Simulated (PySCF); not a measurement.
## A survey of $^{19}$F NMR shifts

- geometry: GFN2-xTB
- σ from GIAO-PBE0/pcSseg-1
- code: PySCF 2.14.0 with density-fitted response routines
- non-relativistic Hamiltonian, no solvent, averaged over atoms made equivalent by symmetry, fast rotation or ring inversion, single conformer

Shieldings were converted by a linear fit to measured shifts: $^{19}$F (scatter 6.0 ppm rms, 7.0 ppm with the 5 outliers that the fit left out vs CFCl3, solution or neat liquid, with a term for F on sp3 carbon). Occasional misses reach two or three times the rms, and more in compound classes unlike the fitted ones.

(1) Give the $^{19}$F shifts of `CC[C@H](F)[SiH2]Cl`, `C=C[C@]1(C(F)(F)Cl)CO1`, `CC(=S)[C@@H]1[SiH2]C=C[SiH2][C@H]1F`.

(2) Order these by $^{19}$F shift, lowest first.
A. N#C[Si](N)(C#N)CF
B. C[C@@]([SiH3])(Cl)CF
C. F[C@@H](C[SiH3])CCl

## Answers

(1) 
```
                                                     compound                  environment  δ (ppm)
                                           CC[C@H](F)[SiH2]Cl    fluorine on an sp3 carbon   -203.8
[CH2:1]=[CH:2][C@:3]1([C:4]([F:5])([F:6])[Cl:7])[CH2:8][O:9]1  F6: fluorine of a CF2 group    -56.7
[CH2:1]=[CH:2][C@:3]1([C:4]([F:5])([F:6])[Cl:7])[CH2:8][O:9]1  F5: fluorine of a CF2 group    -69.4
                          CC(=S)[C@@H]1[SiH2]C=C[SiH2][C@H]1F    fluorine on an sp3 carbon   -202.5
```

(2) A (-273.4 ppm, fluorine on an sp3 carbon), B (-201.5 ppm, fluorine on an sp3 carbon), C (-173.1 ppm, fluorine on an sp3 carbon).

Cost: 6 timed runs behind this (PBE0/pcSseg-1 NMR shielding; inputs of 12 to 21 atoms) took 20 to 82 s of wall time each (median 36 s), on one thread of Arm Neoverse N1 or Arm Neoverse V1. The hosts were shared with other jobs.
